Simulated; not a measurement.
Reaction (formal exchange of groups at the Sn–O bond): `[OH][SnH3]` + `C#CC(O)Cl` → `C#C[CH](Cl)[SnH3]` + hydrogen peroxide

Computed with an electronic-structure code on PBE0-D4/def2-TZVP structures; ΔE is electronic, products minus reactants. CCSD(T)/CBS is the MP2 limit (def2-TZVPP, def2-QZVPP) plus CCSD(T) − MP2 in def2-TZVPP, frozen cores. This one scheme is used for every species. DFT in def2-TZVPP. B3LYP here is the variant with VWN-RPA as its local correlation; programs differ in this. Elements past krypton have def2 core potentials. For Sn outer-core shells are correlated without core-valence functions, which leaves a few kJ/mol of doubt a bond. One conformer a species, not always the lowest.

`[OH][SnH3]`:

Z-matrix (Å, degrees):
```
Sn
O 1 1.970
H 1 1.709 2 108.5
H 1 1.698 2 103.1 3 119.8
H 1 1.709 2 108.5 3 -120.5
H 2 0.959 1 113.2 3 60.0
```

`C#CC(O)Cl`:

```xyz
8

C     1.112    1.044   -1.119
C     0.531    0.397   -0.294
C    -0.212   -0.360    0.699
O    -1.573   -0.196    0.615
Cl    0.263   -2.112    0.543
H     1.635    1.614   -1.850
H     0.085   -0.088    1.710
H    -1.841   -0.298   -0.305
```

`C#C[CH](Cl)[SnH3]`:

Cartesian coordinates in Å:
```
C 1.070 2.019 -0.880
C 0.976 0.922 -0.397
C 0.796 -0.383 0.163
Cl 1.464 -0.500 1.830
Sn -1.327 -0.888 0.241
H 1.167 2.989 -1.307
H 1.317 -1.138 -0.425
H -2.070 0.268 1.240
H -1.455 -2.460 0.886
H -1.938 -0.830 -1.351
```

`OO`:

Z-matrix (Å, degrees):
```
O
O 1 1.426
H 1 0.965 2 101.1
H 2 0.965 1 101.1 3 113.4
```

**Question.** Is it downhill or uphill in electronic energy at CCSD(T)/CBS, and by how much? (Best estimate.)

**Answer.** The program gave: Uphill: ΔE = +299.8 kJ/mol.

**Question.** What do these levels give: ωB97M-V, B2PLYP, r2SCAN, PBE0, B3LYP, MP2/def2-TZVPP, CCSD/def2-TZVPP, CCSD(T)/def2-TZVPP, HF/def2-QZVPP, MP2/def2-QZVPP, SCS-MP2/def2-QZVPP, HF/CBS(def2)? (Best estimate.)

**Answer.** The program gave: ωB97M-V 296.4, B2PLYP 303.3, r2SCAN 300.2, PBE0 295.0, B3LYP 299.1, MP2/def2-TZVPP 305.9, CCSD/def2-TZVPP 299.2, CCSD(T)/def2-TZVPP 294.6, HF/def2-QZVPP 333.2, MP2/def2-QZVPP 309.8, SCS-MP2/def2-QZVPP 307.7, HF/CBS(def2) 333.6 kJ/mol.

Largest T1 diagnostic among the species: 0.014.

In def2-TZVPP, CCSD(T) changes the Hartree–Fock value by −35.8 kJ/mol (the triples alone add −4.6 kJ/mol) and MP2 changes it by −24.6 kJ/mol. The D4 term adds −7.2 kJ/mol with B3LYP and −4.1 kJ/mol with PBE0; it sums over pairs of atoms, weighted by their polarisabilities, and B3LYP, whose exchange is more repulsive, gets the larger term.

Wall times of runs on species here (4 to 10 atoms): PBE0-D4/def2-TZVPP single point (4 runs), 0.45 to 3.2 s each; B97M-V/def2-TZVPP single point (3 runs), 1.6 to 12 s each; MP2/def2-QZVPP single point (2 runs), 18 to 19 s each; PBE0-D4/def2-TZVP relaxation (4 runs), 5.5 to 52 s each; CCSD(T)/def2-TZVPP single point (4 runs), 1.1 s to 3.1 min each; CCSD(T)/def2-QZVPP single point (2 runs), 10 s to 1.9 min each. They ran on 2 to 4 threads of Arm Neoverse V1 or Arm Neoverse V2 (where recorded). Some hosts were shared with other jobs. The program was a development build.
